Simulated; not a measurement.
Results of a calculation; reference values are marked as such.
Question: Coulomb parameter of the 4f shell of the erbium ion Er3+ in the model configuration [Xe] 4f9.5 6s1.5, as a second difference U = [E(n + 0.5) + E(n - 0.5) - 2 E(n)] / (0.5)^2 with all orbitals relaxed. "Bare": the charge of the atom changes with n. "Screened": the 6s shell takes up the change at fixed total charge, which measures U(4f,4f) + U(6s,6s) - 2 U(4f,6s). Level of theory: Dirac Kohn-Sham, BLYP, spin-unpolarised, spherical densities, point nucleus; open shells are shared between the two j in proportion to 2j + 1 (a radial shooting solver on a logarithmic mesh with Libxc functionals). Estimate both.

Answer: U(bare) = 21.616 eV, U(screened by 6s) = 9.657 eV.

Cost: 5 timed runs behind this took 0.13 to 0.16 s of wall time each (median 0.14 s), on one thread (processor not recorded).
